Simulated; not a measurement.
Values are calculated unless marked as measured or tabulated.
Trend from F+ to At+: ionisation energy by Delta-SCF between NIST ground configurations, and size. Level of theory: scalar-relativistic Kohn-Sham, LDA (Slater exchange, Perdew-Wang correlation), spin-polarised, spherical densities, finite nucleus; open shells are filled with parallel spins first (spin-orbit coupling, left out, can overturn this in heavy ions); Fermi nuclear charge, rms radius of each element as measured or else 0.836 A^(1/3) + 0.57 fm (a radial shooting solver on a logarithmic mesh with Libxc functionals).

| species | configuration | IE (eV) | NIST (eV) | kind | outermost | <r> outermost (bohr) | r at 0.001 e/bohr^3 (bohr) |
|---|---|---|---|---|---|---|---|
| F+ | [He] 2s2 2p4 | 35.147 | 34.971 | exp. | 2p | 1.01 | 2.74 |
| Cl+ | [Ne] 3s2 3p4 | 23.951 | 23.814 | exp. | 3p | 1.73 | 3.57 |
| Br+ | [Ar] 3d10 4s2 4p4 | 21.685 | 21.591 | exp. | 4p | 1.97 | 3.81 |
| I+ | [Kr] 4d10 5s2 5p4 | 19.078 | 19.131 | exp. | 5p | 2.33 | 4.18 |
| At+ | [Hg] 6p4 | 18.067 | 17.88 | semi-emp. | 6p | 2.48 | 4.31 |

Reference values: NIST Atomic Spectra Database (exp. = measured, semi-emp. = semi-empirical, theory = theoretical value adopted there). Open shells are spherical and high-spin; term and fine-structure splittings are not resolved. Spin-orbit splitting is averaged out at the scalar-relativistic level.

Timing: 10 timed runs behind this took 0.04 to 0.22 s of wall time each (median 0.12 s), on one thread (processor not recorded).
